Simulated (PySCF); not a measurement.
Ligand exchange on a metal centre used in film growth or etching (Zr OCH3-H). All species are isolated molecules in the gas phase. One relaxed conformer stands for each flexible species; it need not be the lowest.

Method: PySCF 2.14.0 with B3LYP-D3(BJ)/def2-TZVP // BP86-D3(BJ)/def2-SVP. B3LYP has the VWN-RPA correlation part, as in Gaussian. 

| species | HOMO–LUMO gap (eV) | mean distance from the central atom to its bonded neighbours (Å) |
|---|---|---|
| 0 of 4 OCH3 replaced by H ([Zr(OCH3)4]) | 7.17 | 1.945 |
| 1 of 4 OCH3 replaced by H ([Zr(OCH3)3(H)]) | 6.82 | ? |
| 2 of 4 OCH3 replaced by H | ? | 1.900 |
| 3 of 4 OCH3 replaced by H | 5.77 | 1.877 |
| 4 of 4 OCH3 replaced by H | 5.58 | 1.855 |

Q: Some entries are withheld; supply them.

A: 
- 1 of 4 OCH3 replaced by H ([Zr(OCH3)3(H)]), mean distance from the central atom to its bonded neighbours (Å): 1.921
- 2 of 4 OCH3 replaced by H, HOMO–LUMO gap (eV): 5.76
